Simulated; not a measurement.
Values are calculated unless marked as measured or tabulated.
All-electron atom: S+ in [He] 2s2 2p5.5 3s2 3p3 4s0.5 (fractional occupations, a model configuration).

Level of theory: scalar-relativistic Kohn-Sham, LDA (Slater exchange, Perdew-Zunger correlation), spin-unpolarised, spherical densities, finite nucleus; Fermi nuclear charge, rms radius 3.2611 fm (a radial shooting solver on a logarithmic mesh with Libxc functionals).

Energy parts (Ry):
| part | energy |
|---|---|
| total | -788.55125 |
| kinetic | 791.00302 |
| electron-nucleus | -1860.73734 |
| Hartree | 327.74077 |
| exchange-correlation | -46.55770 |

Orbitals (lengths in bohr, moments of r in powers of bohr; r(90%) holds 90 % of the orbital's charge):
\begin{tabular}{lrrrrrr}
orbital & occ. & eigenvalue (Ry) & <1/r> & <r> & <r^4> & r(90%) \\ \hline
1s & 2 & -178.6491 & 15.62 & 0.09713 & 0.0004159 & 0.173 \\
2s & 2 & -17.41354 & 3.091 & 0.4754 & 0.1301 & 0.744 \\
2p & 5.5 & -13.49201 & 2.999 & 0.4353 & 0.1192 & 0.723 \\
3s & 2 & -2.34412 & 0.8873 & 1.564 & 13.00 & 2.35 \\
3p & 3 & -1.51182 & 0.7711 & 1.767 & 23.65 & 2.73 \\
4s & 0.5 & -0.49720 & 0.2934 & 4.496 & 782.2 & 6.56 \\
\end{tabular}

The highest occupied level is 4s at -6.765 eV. The electron density at the nucleus is 2942 e/bohr^3 (large components only).

The calculation behind this took 0.06 s of wall time on one thread (processor not recorded).
